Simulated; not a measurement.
Consider the ligand exchange at the Si–C bond: `F[C]1=C([SiH3])[CH2][AlH]1` + H₂Te → `[SiH3][TeH]` + `F[C]1=C[CH2][AlH]1`.

Calculated with an electronic-structure code (gas phase, PBE0-D4/def2-TZVP geometries, no zero-point term in ΔE). CCSD(T)/CBS is the MP2 limit (def2-TZVPP, def2-QZVPP) plus CCSD(T) − MP2 in def2-TZVPP, frozen cores. def2 core potentials past Kr. For Te outer-core shells are correlated without core-valence functions, which leaves a few kJ/mol of doubt a bond.

```json
{"species": "`F[C]1=C([SiH3])[CH2][AlH]1`", "HF/CBS(def2) energy (Eh)": "-747.46089"}
{"species": "H₂Te", "HF/CBS(def2) energy (Eh)": "-268.15590"}
{"species": "`[SiH3][TeH]`", "HF/CBS(def2) energy (Eh)": "-558.29699"}
{"species": "`F[C]1=C[CH2][AlH]1`", "HF/CBS(def2) energy (Eh)": "-457.34075"}
```

Problem. Work out ΔE.

Solution. ΔE = (-558.29699) + (-457.34075) − (-747.46089) − (-268.15590) = -0.02095 Eh = -0.57 eV. CCSD(T)/CBS gives -0.52 eV.

Largest T1 diagnostic among the species: 0.013.

The D4 term adds +0.05 eV with B3LYP and +0.03 eV with PBE0; it sums over pairs of atoms, weighted by their polarisabilities, and B3LYP, whose exchange is more repulsive, gets the larger term. In def2-TZVPP, CCSD(T) changes the Hartree–Fock value by +0.11 eV (the triples alone add +0.02 eV) and MP2 changes it by +0.08 eV.

B3LYP here is the variant with VWN-RPA as its local correlation; programs differ in this.

Wall-clock times of runs on species here (3 to 12 atoms): CCSD(T)/def2-QZVPP single point, 3 s on 2 threads; CCSD(T)/def2-TZVPP single point (4 runs), 0.75 s to 4.5 min each on 2 to 4 threads. They ran on Arm Neoverse V1 or Arm Neoverse V2 (where recorded). Some hosts were shared with other jobs. The program was a development build.
